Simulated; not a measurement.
# Molecular dynamics of BrCl2GeH3O

Input:

```yaml
crystal:
  periodic: [false, false, false]
  atoms:
    - { symbol: Ge, position_ang: [0.209033, 0.201475, 0.04796] }
    - { symbol: Cl, position_ang: [-0.437842, 0.048004, 2.437833] }
    - { symbol: O, position_ang: [1.763951, 0.08418, -0.785513] }
    - { symbol: H, position_ang: [1.819683, -0.792286, -1.221303] }
    - { symbol: Cl, position_ang: [-1.270336, 1.40964, -0.91372] }
    - { symbol: H, position_ang: [-0.344835, -1.245126, -0.025264] }
    - { symbol: Br, position_ang: [1.328861, 2.239553, 1.178342] }
    - { symbol: H, position_ang: [0.397687, 1.340262, 2.287565] }
basis:
  gaussian: { orbitals: def2-SVP }
hamiltonian:
  xc: lda
md:
  timestep: 0.5
  n_steps: 200
  ensemble: nve
  temperature: 300.0
  initial_velocities: maxwell_boltzmann
  seed: 6871
```

Launched with:

```bash
$ dft run input.yaml --threads 4 --pin off --max-ram 5120MiB --backend cpu --events-out ev --progress --plain --runs-dir out
```

It starts at the highest image of a converged band, a first-order saddle point between two minima.

Output, in part (one step line in 7, the closing report, with atoms numbered from 0):

```
md step     0: t =     0.00 fs  T =   300.0 K  F+E_penalty+E_count = -153403.85678719 eV  E_kin = 0.232668 eV  conserved = -153403.62411919 eV  (28 SCF iters)
md step     7: t =     3.50 fs  T =   276.7 K  F+E_penalty+E_count = -153403.83855991 eV  E_kin = 0.214636 eV  conserved = -153403.62392395 eV  (27 SCF iters)
md step    14: t =     7.00 fs  T =   223.8 K  F+E_penalty+E_count = -153403.79695116 eV  E_kin = 0.173570 eV  conserved = -153403.62338110 eV  (27 SCF iters)
md step    21: t =    10.50 fs  T =   193.7 K  F+E_penalty+E_count = -153403.77368405 eV  E_kin = 0.150214 eV  conserved = -153403.62346980 eV  (27 SCF iters)
md step    28: t =    14.00 fs  T =   183.8 K  F+E_penalty+E_count = -153403.76638355 eV  E_kin = 0.142510 eV  conserved = -153403.62387391 eV  (27 SCF iters)
md step    35: t =    17.50 fs  T =   167.8 K  F+E_penalty+E_count = -153403.75408109 eV  E_kin = 0.130134 eV  conserved = -153403.62394706 eV  (27 SCF iters)
md step    42: t =    21.00 fs  T =   136.7 K  F+E_penalty+E_count = -153403.72960923 eV  E_kin = 0.106033 eV  conserved = -153403.62357581 eV  (30 SCF iters)
md step    49: t =    24.50 fs  T =   113.3 K  F+E_penalty+E_count = -153403.71124943 eV  E_kin = 0.087886 eV  conserved = -153403.62336336 eV  (27 SCF iters)
md step    56: t =    28.00 fs  T =   111.6 K  F+E_penalty+E_count = -153403.71033367 eV  E_kin = 0.086516 eV  conserved = -153403.62381766 eV  (27 SCF iters)
md step    63: t =    31.50 fs  T =    99.2 K  F+E_penalty+E_count = -153403.70101370 eV  E_kin = 0.076945 eV  conserved = -153403.62406834 eV  (27 SCF iters)
md step    70: t =    35.00 fs  T =    64.3 K  F+E_penalty+E_count = -153403.67361345 eV  E_kin = 0.049892 eV  conserved = -153403.62372119 eV  (27 SCF iters)
md step    77: t =    38.50 fs  T =    43.9 K  F+E_penalty+E_count = -153403.65736023 eV  E_kin = 0.034053 eV  conserved = -153403.62330751 eV  (23 SCF iters)
md step    84: t =    42.00 fs  T =    63.8 K  F+E_penalty+E_count = -153403.67288408 eV  E_kin = 0.049462 eV  conserved = -153403.62342203 eV  (28 SCF iters)
md step    91: t =    45.50 fs  T =   115.4 K  F+E_penalty+E_count = -153403.71348812 eV  E_kin = 0.089470 eV  conserved = -153403.62401770 eV  (27 SCF iters)
md step    98: t =    49.00 fs  T =   147.6 K  F+E_penalty+E_count = -153403.73859607 eV  E_kin = 0.114484 eV  conserved = -153403.62411228 eV  (27 SCF iters)
md step   105: t =    52.50 fs  T =   142.6 K  F+E_penalty+E_count = -153403.73417247 eV  E_kin = 0.110611 eV  conserved = -153403.62356130 eV  (28 SCF iters)
md step   112: t =    56.00 fs  T =   142.3 K  F+E_penalty+E_count = -153403.73359858 eV  E_kin = 0.110330 eV  conserved = -153403.62326898 eV  (29 SCF iters)
md step   119: t =    59.50 fs  T =   162.5 K  F+E_penalty+E_count = -153403.74964900 eV  E_kin = 0.126047 eV  conserved = -153403.62360160 eV  (27 SCF iters)
md step   126: t =    63.00 fs  T =   194.2 K  F+E_penalty+E_count = -153403.77470924 eV  E_kin = 0.150627 eV  conserved = -153403.62408185 eV  (27 SCF iters)
md step   133: t =    66.50 fs  T =   205.3 K  F+E_penalty+E_count = -153403.78314074 eV  E_kin = 0.159202 eV  conserved = -153403.62393841 eV  (27 SCF iters)
md step   140: t =    70.00 fs  T =   201.9 K  F+E_penalty+E_count = -153403.77999914 eV  E_kin = 0.156606 eV  conserved = -153403.62339268 eV  (28 SCF iters)
md step   147: t =    73.50 fs  T =   218.1 K  F+E_penalty+E_count = -153403.79265632 eV  E_kin = 0.169182 eV  conserved = -153403.62347477 eV  (27 SCF iters)
md step   154: t =    77.00 fs  T =   222.2 K  F+E_penalty+E_count = -153403.79617956 eV  E_kin = 0.172311 eV  conserved = -153403.62386850 eV  (27 SCF iters)
md step   161: t =    80.50 fs  T =   203.3 K  F+E_penalty+E_count = -153403.78162492 eV  E_kin = 0.157636 eV  conserved = -153403.62398891 eV  (27 SCF iters)
md step   168: t =    84.00 fs  T =   172.6 K  F+E_penalty+E_count = -153403.75752489 eV  E_kin = 0.133875 eV  conserved = -153403.62365012 eV  (27 SCF iters)
md step   175: t =    87.50 fs  T =   155.1 K  F+E_penalty+E_count = -153403.74366702 eV  E_kin = 0.120321 eV  conserved = -153403.62334628 eV  (28 SCF iters)
md step   182: t =    91.00 fs  T =   169.7 K  F+E_penalty+E_count = -153403.75533491 eV  E_kin = 0.131619 eV  conserved = -153403.62371574 eV  (27 SCF iters)
md step   189: t =    94.50 fs  T =   191.0 K  F+E_penalty+E_count = -153403.77214988 eV  E_kin = 0.148130 eV  conserved = -153403.62401953 eV  (27 SCF iters)
md step   196: t =    98.00 fs  T =   194.4 K  F+E_penalty+E_count = -153403.77455426 eV  E_kin = 0.150748 eV  conserved = -153403.62380657 eV  (27 SCF iters)
md step   200: t =   100.00 fs  T =   191.0 K  F+E_penalty+E_count = -153403.77191272 eV  E_kin = 0.148153 eV  conserved = -153403.62375930 eV  (29 SCF iters)
Total energy: -153403.77194310 eV, -5637.4846380978 hartree
Atom 0 at     0.247912     0.185258    -0.028643 Å, force     1.039206     0.909410     0.632410 eV/Å
Atom 1 at    -0.515142     0.201259     2.490964 Å, force    -0.586017    -0.640858     0.197906 eV/Å
Atom 2 at     1.796172     0.206316    -0.915909 Å, force    -0.694611     0.794316     0.589696 eV/Å
Atom 3 at     1.885460    -0.615724    -1.400724 Å, force     0.172617    -0.970174    -0.605760 eV/Å
Atom 4 at    -1.338685     1.311174    -0.861292 Å, force    -0.135515     0.051761    -0.204993 eV/Å
Atom 5 at    -0.179098    -1.286165     0.075605 Å, force    -0.013582    -0.124182     0.034219 eV/Å
Atom 6 at     1.351085     2.202657     1.227567 Å, force     0.128903    -0.022428    -0.629084 eV/Å
Atom 7 at     0.213953     1.432589     2.340848 Å, force     0.088999     0.002156    -0.014394 eV/Å
Dipole moment:    -0.020963    -0.522047    -0.176735 e Å
```

The run went to its last step. The conserved energy stayed within 0.11 meV per atom of its start (net change 0.045 meV per atom), so the integration is sound. A run of 0.1 ps of so small a system gives no equilibrium averages. The orbitals stay closed-shell, which can raise the energy where a bond breaks towards radicals; this wasn't checked here.

Between its relaxed ends the band would form Ge1–Br7, Cl2–H8 and break Ge1–Cl2, Br7–H8. These pairs go: Ge1–Br7 2.59 → 2.62 Å, Cl2–H8 1.55 → 1.44 Å, Ge1–Cl2 2.48 → 2.63 Å, Br7–H8 1.70 → 1.77 Å. In the last frame they stand neither as before nor as after the step (other bonds may differ from the relaxed reactants and products). It ends as one piece, BrCl2GeH3O. Pairs count as bonded within 1.25 times the sum of covalent radii (0.12 Å more for H–H).

Last frame:

```xyz
8
Properties=species:S:1:pos:R:3
Ge 0.248 0.185 -0.029
Cl -0.515 0.201 2.491
O 1.796 0.206 -0.916
H 1.885 -0.616 -1.401
Cl -1.339 1.311 -0.861
H -0.179 -1.286 0.076
Br 1.351 2.203 1.228
H 0.214 1.433 2.341
```

The run took 2.6 min on 4 threads of Arm Neoverse V2 (shared host), peak memory 0.23 GiB.
